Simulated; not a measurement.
A set of 12 reactions (group exchange), with CCSD(T)/CBS values in kJ/mol:

```json
{"reaction": "`CB(O)[SiH2][SiH3]` + `[GeH3][SiH2][GeH2][GeH3]` → `[SiH3][SiH2][GeH2][GeH2][SiH2][GeH3]` + `CBO`", "ΔE": "-53.1"}
{"reaction": "`F[CH2][AlH][SiH3]` + `O[SiH3]` → `O[SiH2][AlH][SiH3]` + `CF`", "ΔE": "-15.5"}
{"reaction": "`C[CH](F)[InH2]` + CH₃NH₂ → `N[CH2][InH2]` + `CCF`", "ΔE": "-11.9"}
{"reaction": "`CSBO` + `CCC(C)=O` → `CCBSC` + `CC(=O)O`", "ΔE": "76.1"}
{"reaction": "`O[SiH2]O[Si](F)(Cl)Cl` + `C#C` → `C#C[Si](F)(Cl)Cl` + `O[SiH2]O`", "ΔE": "93.4"}
{"reaction": "`N=C([SiH3])BO` + `COCF` → `OBOCF` + `CC(=N)[SiH3]`", "ΔE": "-186.0"}
{"reaction": "`[CH3][SnH2][CH2]Cl` + BH₃ → `B[CH2][SnH2][CH3]` + HCl", "ΔE": "-119.1"}
{"reaction": "`CBC(O)F` + `[InH3]` → `C[BH][InH2]` + `OCF`", "ΔE": "-4.7"}
{"reaction": "`CC[CH2][AlH][F]` + `CCCl` → `[F][AlH][CH2]CCl` + `CCC`", "ΔE": "-3.6"}
{"reaction": "`C=COCc1ccccc1` + CH₃NH₂ → `NCc1ccccc1` + `C=COC`", "ΔE": "-12.4"}
{"reaction": "`[CH3][AlH][SiH2]CF` + `C[SiH2]F` → `[CH3][AlH][CH2][SiH2]F` + `FC[SiH3]`", "ΔE": "11.6"}
{"reaction": "`N[CH]([AsH2])[InH2]` + `C=O` → `NC([AsH2])C=O` + `[InH3]`", "ΔE": "-22.5"}
```

Computed with an electronic-structure code on PBE0-D4/def2-TZVP structures; ΔE is electronic, products minus reactants. CCSD(T)/CBS is the MP2 limit (def2-TZVPP, def2-QZVPP) plus CCSD(T) − MP2 in def2-TZVPP, frozen cores. This one scheme is used for every species. DFT in def2-TZVPP. B3LYP here is the variant with VWN-RPA as its local correlation; programs differ in this. def2 core potentials past Kr. For As, Ge, In, Sn outer-core shells are correlated without core-valence functions, which leaves a few kJ/mol of doubt a bond. Scalar relativity is left out up to krypton. One conformer a species, not always the lowest. Close contacts that the SMILES don't draw, and that count in the energies: F···Al 2.06 Å in `[CH3][AlH][SiH2]CF`.

Question: Give the mean, mean absolute and largest difference (level minus CCSD(T)/CBS, kJ/mol) for: PBE-D4, ωB97M-V, B2PLYP, PBE, PBE0, B3LYP, MP2/def2-TZVPP, SCS-MP2/def2-TZVPP, CCSD/def2-TZVPP, CCSD(T)/def2-TZVPP, HF/def2-QZVPP, SCS-MP2/def2-QZVPP, HF/CBS(def2), CCSD/CBS(def2). (An estimate is asked.)

Answer: The calculation gave: 
```tsv
level	mean	mean absolute	largest
PBE-D4	-2.5	7.0	-15.1
ωB97M-V	0.0	4.1	-17.9
B2PLYP	0.0	3.7	-11.3
PBE	-2.2	7.5	-18.8
PBE0	-2.9	5.8	-17.8
B3LYP	0.7	5.1	-15.0
MP2/def2-TZVPP	-2.7	3.5	-6.6
SCS-MP2/def2-TZVPP	-0.5	2.9	-7.6
CCSD/def2-TZVPP	-0.5	2.2	-11.6
CCSD(T)/def2-TZVPP	-0.7	1.7	-8.5
HF/def2-QZVPP	1.8	11.3	-31.2
SCS-MP2/def2-QZVPP	0.0	2.6	-8.2
HF/CBS(def2)	1.9	11.4	-31.1
CCSD/CBS(def2)	0.2	1.6	3.6
```

The largest T1 diagnostic in the set is 0.015, for `C=O` (customary mark 0.02).

CCSD(T)/CBS is a level of theory with its own doubt, and the functionals carry their triple-zeta basis error, so these figures describe this set and don't rank the functionals.

Wall times of runs on species here (2 to 20 atoms): PBE-D4/def2-TZVPP single point (46 runs), 0.25 to 8 s each on 2 to 6 threads, plus one NVIDIA H100 GPU for 5 of the runs; B97M-V/def2-TZVPP single point (36 runs), 0.7 to 17 s each on 2 to 6 threads, plus one NVIDIA H100 GPU for 3 of the runs; wB97M-V/def2-TZVPP single point (46 runs), 0.8 to 19 s each on 2 to 6 threads, plus one NVIDIA H100 GPU for 5 of the runs; MP2/def2-QZVPP single point (39 runs), 4.3 to 35 s each on 2 to 6 threads, plus one NVIDIA H100 GPU for 5 of the runs; PBE0-D4/def2-TZVP relaxation (46 runs), 0.65 s to 2.6 min each on 2 to 6 threads, plus one NVIDIA H100 GPU for 5 of the runs; PBE0-D4/def2-TZVP vibrational analysis (34 runs), 1.5 s to 5.2 min each on 2 to 4 threads, plus one NVIDIA H100 GPU for one of the runs. They ran on various AMD EPYC, Arm Neoverse and Intel Xeon processors (where recorded). Some hosts and some GPUs were shared, and the program was a development build.
